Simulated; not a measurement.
Two isomers of CH6Cl2Si2: A = `C[SiH2][SiH](Cl)Cl`, B = `C[Si]([SiH3])(Cl)Cl`.

Isolated molecules relaxed with PBE0-D4/def2-TZVP; ΔE leaves out vibrations. CBS: MP2 limit from def2 TZ/QZ plus the TZ coupled-cluster correction, frozen cores. Functionals use def2-TZVPP. B3LYP here is the variant with VWN-RPA as its local correlation; programs differ in this. Each species was taken in one conformer, which may not be the lowest.

A:

```xyz
11

C     1.4385   -0.9133    0.0125
Si    0.1705    0.0996    0.9425
Si   -1.4766    0.8184   -0.5508
Cl   -0.5841    1.9415   -2.0274
Cl   -2.3456   -0.8333   -1.4197
H     1.9022   -0.3155   -0.7747
H     2.2226   -1.2638    0.6870
H     0.9676   -1.7829   -0.4505
H     0.7788    1.3071    1.5660
H    -0.4971   -0.6967    2.0087
H    -2.5769    1.6389    0.0065
```

B:

Z-matrix (Å, degrees):
```
C
Si 1 1.854
H 1 1.092 2 110.1
H 1 1.092 2 110.2 3 119.9
H 1 1.092 2 110.2 3 -119.9
Si 2 2.337 1 115.8 3 180.0
Cl 2 2.061 1 108.5 3 -58.6
Cl 2 2.061 1 108.5 3 58.6
H 6 1.485 2 109.2 1 179.9
H 6 1.487 2 109.5 1 -59.9
H 6 1.487 2 109.5 1 59.8
```

Problem. Which is lower in electronic energy at CCSD(T)/CBS, and by how much? (Best estimate.)

Solution. Computed: B, by 12.3 kJ/mol.

Problem. Give E(B) − E(A) in kJ/mol with LDA (SPW92), BLYP-D4, r2SCAN-D4, B3LYP-D4, CCSD/def2-TZVPP, HF/def2-TZVPP, ωB97M-V. (An estimate is asked.)

Solution. Computed: LDA (SPW92) -13.9, BLYP-D4 -12.5, r2SCAN-D4 -13.2, B3LYP-D4 -12.3, CCSD/def2-TZVPP -12.3, HF/def2-TZVPP -10.3, ωB97M-V -12.8. None reverses the order clearly.

Problem. Does the order hold for the free energy at 298.15 K (harmonic terms from PBE0-D4)? (Best estimate.)

Solution. The program gave: Yes: G(B) − G(A) = -13.0 kJ/mol, for one conformer each. Modes under 60 cm⁻¹, often nearly free rotors, make the harmonic entropy too high.

Largest T1 diagnostic: 0.010.

Leaving LDA and LC-ωPBE aside and taking each functional with its dispersion term where it has one, the values, not all of them listed here, spread over 2.2 kJ/mol, from B97M-V to B2PLYP.

Wall-clock times of runs on species here (11 atoms): BLYP-D4/def2-TZVPP single point (2 runs), 1.5 to 2.7 s each; r2SCAN-D4/def2-TZVPP single point (2 runs), 3.1 to 6.5 s each; B3LYP-D4/def2-TZVPP single point (2 runs), 4.2 to 7.5 s each; wB97M-V/def2-TZVPP single point (2 runs), 8 to 16 s each; PBE0-D4/def2-TZVP relaxation (2 runs), 21 to 33 s each; PBE0-D4/def2-TZVP vibrational analysis (2 runs), 1.8 to 3.2 min each. They ran on 4 threads (processor not recorded). The program was a development build.
